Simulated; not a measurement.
BClGaH₅Si, SMILES `[SiH3][B](Cl)[GaH2]`. Charge 0, multiplicity 1.

```xyz
9

Si    0.7928    1.0619    0.9722
B     0.4612   -0.5348   -0.2183
Cl    1.7948   -1.6277   -0.5455
Ga   -1.3717   -0.9971   -1.1083
H     0.4738    2.2994    0.2029
H    -0.1560    1.0042    2.1216
H     2.1831    1.1576    1.4929
H    -1.7528   -0.4485   -2.5330
H    -2.4252   -1.9150   -0.3845
```

**Question.** List the harmonic frequencies (cm⁻¹, unscaled) at PBE0-D4/def2-TZVP. (An estimate is asked.)

**Answer.** Computed: 34i, 87, 137, 149, 199, 307, 381, 499, 574, 584, 745, 776, 866, 901, 934, 936, 1947, 1949, 2198, 2202, 2222.

Wall times of runs on this molecule (9 atoms): PBE0-D4/def2-TZVP relaxation, 70 s; PBE0-D4/def2-TZVP vibrational analysis, 3.2 min. They ran on 4 threads of Arm Neoverse N1. The hosts were shared, and the program was a development build.
